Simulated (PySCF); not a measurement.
GaH₆NO₂, neutral, multiplicity 1.

```xyz
10

Ga    -0.3042    -0.1342     0.2747
H     -1.4621    -1.1224     0.6495
O      1.3918    -0.3150     0.9429
H      1.4309    -0.5885     1.8697
O     -0.7314     1.5873    -0.1565
H     -0.0797     2.2075     0.2022
N      0.3793    -0.6388    -1.6596
H     -0.0397    -1.4321    -2.1489
H      1.3808    -0.8156    -1.5336
H      0.2620     0.2047    -2.2281
```

The structure is a stationary point at TPSSh-D3(BJ)/def2-SVP. The structure was generated by enumeration; whether it is a known compound was not checked. One conformer was computed; it need not be the lowest.

Method: PBE/pcSseg-1 (PySCF). Non-relativistic, no solvent.

### Question
Give the absolute GIAO shielding of each atom: isotropic value and principal components (ppm). (Estimate from the structure and the level; the computed values follow.)

### Answer

| atom | σ(iso) | σ11 | σ22 | σ33 | span |
|---|---|---|---|---|---|
| Ga1 | 1434.7 | 1233.1 | 1506.9 | 1564.1 | 331.0 |
| H2 | 26.3 | 20.0 | 20.8 | 38.1 | 18.0 |
| O3 | 286.2 | 241.4 | 301.7 | 315.5 | 74.1 |
| H4 | 30.6 | 22.4 | 25.1 | 44.3 | 21.9 |
| O5 | 284.3 | 249.9 | 287.2 | 315.8 | 65.9 |
| H6 | 30.8 | 23.3 | 25.7 | 43.3 | 20.0 |
| N7 | 216.9 | 201.1 | 221.8 | 227.9 | 26.8 |
| H8 | 29.3 | 23.6 | 24.7 | 39.7 | 16.1 |
| H9 | 29.1 | 22.7 | 27.4 | 37.1 | 14.4 |
| H10 | 29.4 | 23.3 | 27.1 | 37.8 | 14.5 |
